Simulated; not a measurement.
U67+, 25 electrons, occupied as [Ar] 3d7. All-electron calculation, non-relativistic Kohn-Sham, TPSS, spin-polarised, spherical densities, point nucleus; open shells are filled with parallel spins first (spin-orbit coupling, left out, can overturn this in heavy ions); meta-GGA in the generalised Kohn-Sham scheme; relativity is left out, which matters for an element this heavy. Program: a radial shooting solver on a logarithmic mesh with Libxc functionals.

Normalised radial functions P(r) = r R(r), r in bohr:

| r | 3s down |
|---|---|
| 0.001308 | 0.3423 |
| 0.001624 | 0.4122 |
| 0.002031 | 0.4958 |
| 0.002521 | 0.5865 |
| 0.003129 | 0.6851 |
| 0.003883 | 0.7874 |
| 0.004858 | 0.8894 |
| 0.006029 | 0.9714 |
| 0.007483 | 1.0199 |
| 0.009362 | 1.0096 |
| 0.01162 | 0.9125 |
| 0.01442 | 0.7005 |
| 0.0179 | 0.3530 |
| 0.02239 | -0.1484 |
| 0.02779 | -0.7223 |
| 0.03449 | -1.2789 |
| 0.0428 | -1.6491 |
| 0.05355 | -1.6217 |
| 0.06646 | -1.0447 |
| 0.08249 | 0.0515 |
| 0.1024 | 1.3873 |
| 0.1281 | 2.5036 |
| 0.159 | 2.8561 |
| 0.1973 | 2.4061 |
| 0.2468 | 1.4730 |
| 0.3063 | 0.6576 |
| 0.3802 | 0.1999 |
| 0.4718 | 0.0382 |

3s down: eigenvalue -8500.9 eV, 2 radial nodes at r = 0.0211, 0.0818 bohr, <r> = 0.165 bohr, 90 % of the charge inside 0.238 bohr.

Time and hardware: the run behind this took 0.09 s on one thread (processor not recorded).
